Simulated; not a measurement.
Consider the cleavage of the Si–Si bond: `[SiH3][SiH2]CS` + `[OH][Cd][O][SiH3]` → `[SiH3][O][Cd][O][SiH3]` + `[SiH3]CS`.

Isolated molecules relaxed with PBE0-D4/def2-TZVP; ΔE leaves out vibrations. CCSD(T)/CBS is the MP2 limit (def2-TZVPP, def2-QZVPP) plus CCSD(T) − MP2 in def2-TZVPP, frozen cores. Functionals use def2-TZVPP. def2 core potentials past Kr. For Cd outer-core shells are correlated without core-valence functions, which leaves a few kJ/mol of doubt a bond. One conformer a species, not always the lowest.

| level | ΔE (kJ/mol) | difference from CCSD(T)/CBS |
| --- | --- | --- |
| PBE-D4 | -74.7 | 28.9 |
| ωB97X-V | -103.9 | -0.3 |
| B2PLYP | -109.9 | -6.3 |
| PBE0 | -87.7 | 15.9 |
| MP2/def2-TZVPP | -114.0 | -10.4 |
| SCS-MP2/def2-TZVPP | -119.8 | -16.2 |
| CCSD(T)/def2-TZVPP | -107.4 | -3.8 |
| HF/CBS(def2) | -140.6 | -37.0 |
| MP2/CBS(def2) | -110.2 | -6.6 |
| CCSD/CBS(def2) | -107.8 | -4.2 |
| CCSD(T)/CBS | -103.6 | 0 |

Largest T1 diagnostic among the species: 0.016.

From PBE to PBE0 (25 % exact exchange), in def2-TZVPP and without D4, ΔE moves by −11.8 kJ/mol. In def2-TZVPP, CCSD(T) changes the Hartree–Fock value by +31.9 kJ/mol (the triples alone add +4.2 kJ/mol) and MP2 changes it by +25.3 kJ/mol.

CCSD(T)/CBS has its own doubt, a few kJ/mol and more with outer-core shells, so smaller differences from it don't rank the levels.

Wall-clock times of runs on species here: PBE0-D4/def2-TZVP vibrational analysis (3 runs), 90 s to 2 min each. They ran on 2 to 4 threads of AMD EPYC 7R13 or Arm Neoverse V1, plus one NVIDIA H100 GPU for one of the runs. Shared hosts and GPUs; development build.
